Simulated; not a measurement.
Reaction (ligand exchange at a B–C bond): `NBC1C=C1` + `N=CO` → `NB/N=C/O` + `C1=CC1`

Computed with an electronic-structure code on PBE0-D4/def2-TZVP structures; ΔE is electronic, products minus reactants. CBS: MP2 limit from def2 TZ/QZ plus the TZ coupled-cluster correction, frozen cores. This one scheme is used for every species. Each species was taken in one conformer, which may not be the lowest.

| species | CCSD(T)/CBS(def2) energy (Eh) |
| --- | --- |
| `NBC1C=C1` | -197.21411 |
| `N=CO` | -169.71775 |
| `NB/N=C/O` | -250.49513 |
| `C1=CC1` | -116.45901 |

Question: Work out ΔE.

Answer: ΔE = (-250.49513) + (-116.45901) − (-197.21411) − (-169.71775) = -0.02228 Eh = -58.5 kJ/mol.

Largest T1 diagnostic among the species: 0.015.

From BLYP to BHLYP (50 % exact exchange), in def2-TZVPP and without D4, ΔE moves by −3.9 kJ/mol. Leaving LDA and LC-ωPBE aside and taking each functional with its dispersion term where it has one, the values, not all of them listed here, spread over 7.8 kJ/mol, from BHLYP-D4 to revPBE-D4. LDA lies −3.4 kJ/mol from PBE without D4.

Wall-clock times of runs on species here (6 to 11 atoms): revPBE-D4/def2-TZVPP single point (4 runs), 0.3 to 2.9 s each; PBE0-D4/def2-TZVP vibrational analysis (4 runs), 9.5 s to 3.5 min each. They ran on 2 to 4 threads of various AMD EPYC and Arm Neoverse processors. The hosts were shared, and the program was a development build.
